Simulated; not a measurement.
Rb+, 36 electrons, occupied as [Kr] (the NIST ground configuration). Method: Dirac Kohn-Sham, PBEsol, spin-unpolarised, spherical densities, point nucleus; speed of light set to 205.554 atomic units (1.5 times the physical value, a model run); computed with a radial shooting solver on a logarithmic mesh with Libxc functionals.

Normalised radial functions P(r) = r R(r) (large component), r in bohr:

r,4p3/2
0.005837,0.0056
0.006688,0.0072
0.007601,0.0092
0.008708,0.0118
0.009977,0.0151
0.01134,0.0190
0.01299,0.0241
0.01476,0.0301
0.01692,0.0380
0.01923,0.0469
0.02203,0.0584
0.02524,0.0721
0.02868,0.0872
0.03286,0.1057
0.03735,0.1254
0.04279,0.1482
0.04863,0.1710
0.05572,0.1955
0.06383,0.2186
0.07255,0.2369
0.08312,0.2498
0.09447,0.2528
0.1082,0.2425
0.123,0.2171
0.1409,0.1706
0.1615,0.1032
0.1835,0.0221
0.2102,-0.0781
0.2389,-0.1779
0.2738,-0.2781
0.3111,-0.3540
0.3565,-0.4005
0.4084,-0.3994
0.4642,-0.3477
0.5318,-0.2382
0.6044,-0.0902
0.6925,0.1009
0.787,0.2944
0.9017,0.4924
1.033,0.6607
1.174,0.7749
1.345,0.8374
1.529,0.8380
1.752,0.7825
1.991,0.6893
2.281,0.5639
2.613,0.4301
2.97,0.3116
3.402,0.2052
3.867,0.1284
4.43,0.0711
5.035,0.0369
5.769,0.0163

4p3/2: eigenvalue -21.512 eV, 2 radial nodes at r = 0.189, 0.646 bohr, <r> = 1.72 bohr, 90 % of the charge inside 2.60 bohr.

The run behind this took 0.11 s of wall time on one thread (processor not recorded).
